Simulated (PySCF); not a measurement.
**Spin–spin coupling constants**

Molfile (atoms numbered from 1):
```
CH4AsBF2
     RDKit          3D

  9  8  0  0  0  0  0  0  0  0999 V2000
   -1.1187    0.9509    1.7103 F   0  0  0  0  0  0  0  0  0  0  0  0
   -0.9836    0.8573    0.3962 B   0  0  0  0  0  0  0  0  0  0  0  0
   -1.2067    1.9664   -0.2908 F   0  0  0  0  0  0  0  0  0  0  0  0
   -0.5418   -0.4536   -0.2975 C   0  0  0  0  0  0  0  0  0  0  0  0
    1.4525   -0.4600   -0.3986 As  0  0  0  0  0  3  0  0  0  0  0  0
   -0.8980   -0.5337   -1.3339 H   0  0  0  0  0  0  0  0  0  0  0  0
   -0.8252   -1.3584    0.2574 H   0  0  0  0  0  0  0  0  0  0  0  0
    1.5786    0.9735   -0.9100 H   0  0  0  0  0  0  0  0  0  0  0  0
    1.6763   -0.0194    1.0463 H   0  0  0  0  0  0  0  0  0  0  0  0
  1  2  1  0
  2  3  1  0
  2  4  1  0
  4  5  1  0
  4  6  1  0
  4  7  1  0
  5  8  1  0
  5  9  1  0
M  END
```

Couplings: B3LYP/pcJ-1 (pcSseg-1 on As) in PySCF, geometry PBE0-D3(BJ)/def2-SVP; gas phase, one conformer, non-relativistic. Couplings are averaged over pairs made equivalent by symmetry, fast rotation or ring inversion, so a value needn't be that of the named pair in this geometry, while other rotamers aren't included; one pair stands for each set, and the list holds those of at least 1.5 Hz over up to four bonds.

Isotopes: 13C, 1H, 19F, 11B.

```csv
pair,bonds,J (Hz)
"F1, B2",1,-129.3
"B2, C4",1,90.7
"C4, H6",1,140.5
"F1, F3",2,-196.2
"F1, C4",2,36.7
"B2, H6",2,?
"H6, H7",2,-11.7
"H8, H9",2,?
"F1, H6",3,?
"B2, H8",3,2.9
"H6, H8",3,8.5
```

Estimate the withheld couplings, with signs.

Answers


- 2J(B2,H6) = -5.2 Hz (angle at C4 113°)
- 2J(H8,H9) = -11.5 Hz (angle at As5 92°)
- 3J(F1,H6) = 8.5 Hz (mean over equivalent pairs that range from -0.7 to 17.8 Hz in this conformer)

Relativistic effects of the heavier atoms present are left out.

Run time: the PySCF run behind this (9 atoms in its input) took 39 s (wall time) on one thread (processor not recorded).
